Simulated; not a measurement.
Gas-phase electronic energies from the program, PBE0-D4/def2-TZVP geometries. CCSD(T)/CBS adds triple-zeta CCSD(T) − MP2 to the extrapolated MP2 energy (def2 sets, frozen cores). This one scheme is used for every species. DFT in def2-TZVPP. For Se outer-core shells are correlated without core-valence functions, which leaves a few kJ/mol of doubt a bond. Scalar relativity is left out up to krypton. One conformer a species, not always the lowest.

Reaction (formal exchange of groups at the Si–B bond): `SB[SiH2][SeH]` + `C[SiH3]` → `[SiH3]C[SiH2][SeH]` + `BS`

CCSD(T)/CBS gives -16.3 kJ/mol.

(1) Another level gave -9.7 kJ/mol. Which?
A. PBE0-D4/def2-TZVPP
B. PBE/def2-TZVPP
C. HF/def2-TZVPP
D. PBE-QIDH/def2-TZVPP

(2) What do rigid-rotor, harmonic-oscillator terms from PBE0-D4/def2-TZVP frequencies (298.15 K, 1 bar) make of the CCSD(T)/CBS value? (An estimate is asked.)

Largest T1 diagnostic among the species: 0.015.

Results:

(1) A. PBE0-D4 -9.7, PBE-QIDH -15.3, HF/def2-TZVPP -20.4, PBE -2.9 kJ/mol.

(2) The program gave: ΔZPE = -3.1 kJ/mol, ΔH = -19.9 kJ/mol, ΔS = 2 J/(mol·K), ΔG = -20.3 kJ/mol.

Leaving LDA and LC-ωPBE aside and taking each functional with its dispersion term where it has one, the values, not all of them listed here, spread over 14.4 kJ/mol, from ωB97M-V to PBE-D4. LDA lies −3.2 kJ/mol from PBE without D4. From BLYP to BHLYP (50 % exact exchange), in def2-TZVPP and without D4, ΔE moves by −9.8 kJ/mol. At CCSD(T), def2-SVP lies +5.6 kJ/mol from the extrapolated value and def2-TZVPP +0.1 kJ/mol.

CCSD(T)/CBS has its own doubt, a few kJ/mol and more with outer-core shells, so smaller differences from it don't rank the levels.

Wall times of runs on species here (5 to 12 atoms): PBE-D4/def2-TZVPP single point (4 runs), 0.66 to 2.3 s each; CCSD(T)/def2-SVP single point (4 runs), 0.3 to 4.7 s each; wB97M-V/def2-TZVPP single point (4 runs), 2.1 to 9.5 s each; PBE0-D4/def2-TZVP vibrational analysis (4 runs), 8 s to 2.5 min each. They ran on 2 to 4 threads of various AMD EPYC, Arm Neoverse and Intel Xeon processors. The hosts were shared with other jobs. The program was a development build.
